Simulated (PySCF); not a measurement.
Isomers of C3H9FO2Si2.

All values: PBE0/pcSseg-1 (PySCF) at GFN2-xTB geometries, gas phase, one conformer each.

(1) Rank by the lowest IAO charge on any atom, lowest value first.
A. `[F:1]/[CH:2]=[CH:3]\[O:4][SiH2:5][O:6][CH2:7][SiH3:8]` with C2–C3–O4–Si5 0°, C3–O4–Si5–O6 180°, O4–Si5–O6–C7 179°, Si5–O6–C7–Si8 -173°
B. `[CH3:1][C@@H:2]([F:3])[Si@@H:4]([CH:5]=[O:6])[O:7][SiH3:8]` with C1–C2–Si4–C5 -57°, C2–Si4–C5–O6 121°, C2–Si4–O7–Si8 -127°
C. `[F:1][SiH2:2][C@@H:3]1[CH2:4][C@@H:5]([O:6][SiH3:7])[O:8]1` with F1–Si2–C3–C4 -77°, C4–C5–O6–Si7 92°
D. `[O:1]=[C:2]([OH:3])[Si@@H:4]([SiH3:5])[CH2:6][CH2:7][F:8]` with O1–C2–O3–H -1°, O1–C2–Si4–Si5 -103°, C2–Si4–C6–C7 -64°, Si4–C6–C7–F8 -58°

(2) Rank by the highest IAO charge on any atom, highest value first.
A. `[F:1]/[CH:2]=[CH:3]\[O:4][SiH2:5][O:6][CH2:7][SiH3:8]` with C2–C3–O4–Si5 0°, C3–O4–Si5–O6 180°, O4–Si5–O6–C7 179°, Si5–O6–C7–Si8 -173°
B. `[CH3:1][C@@H:2]([F:3])[Si@@H:4]([CH:5]=[O:6])[O:7][SiH3:8]` with C1–C2–Si4–C5 -57°, C2–Si4–C5–O6 121°, C2–Si4–O7–Si8 -127°
C. `[F:1][C@@H:2]1[CH2:3][SiH2:4][C@H:5]([O:6][SiH3:7])[O:8]1` with Si4–C5–O6–Si7 -158°, F1–C2–C3–Si4 -87°, C2–C3–Si4–C5 -14°, C3–Si4–C5–O6 113°, Si4–C5–O8–C2 30°
D. `[O:1]=[C:2]([OH:3])[Si@@H:4]([SiH3:5])[CH2:6][CH2:7][F:8]` with O1–C2–O3–H -1°, O1–C2–Si4–Si5 -103°, C2–Si4–C6–C7 -64°, Si4–C6–C7–F8 -58°

(3) Rank by LUMO energy, lowest first.
A. `[CH3:1][C@@H:2]([F:3])[Si@@H:4]([CH:5]=[O:6])[O:7][SiH3:8]` with C1–C2–Si4–C5 -57°, C2–Si4–C5–O6 121°, C2–Si4–O7–Si8 -127°
B. `[F:1][SiH2:2][C@@H:3]1[CH2:4][C@@H:5]([O:6][SiH3:7])[O:8]1` with F1–Si2–C3–C4 -77°, C4–C5–O6–Si7 92°
C. `[O:1]=[C:2]([OH:3])[Si@@H:4]([SiH3:5])[CH2:6][CH2:7][F:8]` with O1–C2–O3–H -1°, O1–C2–Si4–Si5 -103°, C2–Si4–C6–C7 -64°, Si4–C6–C7–F8 -58°
D. `[F:1][C@@H:2]1[CH2:3][SiH2:4][C@H:5]([O:6][SiH3:7])[O:8]1` with Si4–C5–O6–Si7 -158°, F1–C2–C3–Si4 -87°, C2–C3–Si4–C5 -14°, C3–Si4–C5–O6 113°, Si4–C5–O8–C2 30°

Results:

(1) B (-0.883 e), A (-0.646 e), C (-0.626 e), D (-0.540 e).

(2) A (+1.225 e), B (+1.090 e), C (+0.862 e), D (+0.552 e).

(3) A (-1.71 eV), C (-0.71 eV), B (-0.06 eV), D (0.48 eV).

All values together:

| SMILES | μ (D) | HOMO (eV) | LUMO (eV) | lowest IAO charge (e) | highest IAO charge (e) | lowest Hirshfeld charge (e) | highest Hirshfeld charge (e) |
| --- | --- | --- | --- | --- | --- | --- | --- |
| O=C(O)[Si@@H]([SiH3])CCF | 1.59 | -7.79 | -0.71 | -0.540 (C) | +0.552 (Si) | -0.255 (O) | +0.271 (Si) |
| F[SiH2][C@@H]1C[C@@H](O[SiH3])O1 | 0.19 | -7.79 | -0.06 | -0.626 (O) | +1.096 (Si) | -0.222 (O) | +0.431 (Si) |
| F[C@@H]1C[SiH2][C@H](O[SiH3])O1 | 2.23 | -7.78 | 0.48 | -0.641 (O) | +0.862 (Si) | -0.229 (O) | +0.365 (Si) |
| C[C@@H](F)[Si@@H](C=O)O[SiH3] | 1.03 | -7.12 | -1.71 | -0.883 (O) | +1.090 (Si) | -0.304 (O) | +0.417 (Si) |
| F/C=C\O[SiH2]OC[SiH3] | 0.36 | -6.87 | 0.47 | -0.646 (O) | +1.225 (Si) | -0.224 (O) | +0.432 (Si) |

Conformers: `[O:1]=[C:2]([OH:3])[Si@@H:4]([SiH3:5])[CH2:6][CH2:7][F:8]` with O1–C2–O3–H -1°, O1–C2–Si4–Si5 -103°, C2–Si4–C6–C7 -64°, Si4–C6–C7–F8 -58°; `[F:1][SiH2:2][C@@H:3]1[CH2:4][C@@H:5]([O:6][SiH3:7])[O:8]1` with F1–Si2–C3–C4 -77°, C4–C5–O6–Si7 92°; `[F:1][C@@H:2]1[CH2:3][SiH2:4][C@H:5]([O:6][SiH3:7])[O:8]1` with Si4–C5–O6–Si7 -158°, F1–C2–C3–Si4 -87°, C2–C3–Si4–C5 -14°, C3–Si4–C5–O6 113°, Si4–C5–O8–C2 30°; `[CH3:1][C@@H:2]([F:3])[Si@@H:4]([CH:5]=[O:6])[O:7][SiH3:8]` with C1–C2–Si4–C5 -57°, C2–Si4–C5–O6 121°, C2–Si4–O7–Si8 -127°; `[F:1]/[CH:2]=[CH:3]\[O:4][SiH2:5][O:6][CH2:7][SiH3:8]` with C2–C3–O4–Si5 0°, C3–O4–Si5–O6 180°, O4–Si5–O6–C7 179°, Si5–O6–C7–Si8 -173°.

Timing: 5 timed runs behind this (PBE0/pcSseg-1 NMR shielding; inputs of 17 atoms) took 39 to 73 s of wall time each (median 52 s), on one thread of various AMD EPYC and Arm Neoverse processors. The hosts were shared, so the times are rough.
